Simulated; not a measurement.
Wavefunction ladder for `F[SiH]1C[Se]1`

```xyz
7

F     0.800   -1.149    1.635
Si    0.769   -0.316    0.281
C    -0.796    0.482   -0.207
Se   -0.336   -1.067   -1.466
H     2.077    0.343    0.134
H    -1.702    0.274    0.352
H    -0.812    1.433   -0.729
```

Charge 0, multiplicity 1. Correlated methods include outer-core shells of Se, which these sets cover unevenly. Scalar relativity is left out up to krypton. Geometry: relaxed with PBE0-D4/def2-TZVP. Frozen core, restricted reference.

```
     basis      HF (Eh)  MP2 corr.  CCSD corr.       (T)  CCSD(T) total
  def2-SVP  -2827.38235   -0.64805    -0.67114  -0.01854    -2828.07203
def2-TZVPP  -2827.96675   -0.80366    -0.82316  -0.03212    -2828.82203
def2-QZVPP  -2828.02965   -1.15164           –         –              –
```

Wall times of runs on this molecule (7 atoms): PBE0-D4/def2-SVP single point, 1.6 s; PBE0-D4/def2-TZVP vibrational analysis, 2.2 min. They ran on 2 threads of Arm Neoverse V1. The hosts were shared, so the times are rough. The program was a development build.
